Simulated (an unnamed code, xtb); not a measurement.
One start, two levels: [TiF3]+ (intended: SMILES [F][Ti+]([F])[F]), bond Ti1-F3 stretched by 0.5 A.

```xyz
4

Ti     0.0856     0.2474     0.4539
F      1.0176    -1.1484     0.5410
F     -1.8830    -0.3357    -0.2806
F      0.7796     1.2367    -0.7142
```
Charge +1, spin multiplicity 1.

With GFN2-xTB as run in xtb the first stationary point (minimum) lies 27.7 kcal/mol below the start; the intended bonds are there; point group C3v.

### Question
What does B3LYP (VWN5)/def2-TZVP, restricted as run in the unnamed code give from the same start?

### Answer
The same connectivity: the first stationary point (minimum) lies 47.3 kcal/mol below the start; the intended bonds are there; point group C3v.
Bonds (Å): Ti1–F2 1.700, Ti1–F3 1.700, Ti1–F4 1.700; angles (°): F2–Ti1–F3 112.6, F2–Ti1–F4 112.6, F3–Ti1–F4 112.6.  Bonds are judged by distance (1.2 times the sum of covalent radii, 1.32 for bridging hydrogen, 1.5 where pieces are held stiffly; atoms across a flat four-ring of two O, N, S or halogen bridges, and doubly bridged s-block atoms, are not joined).
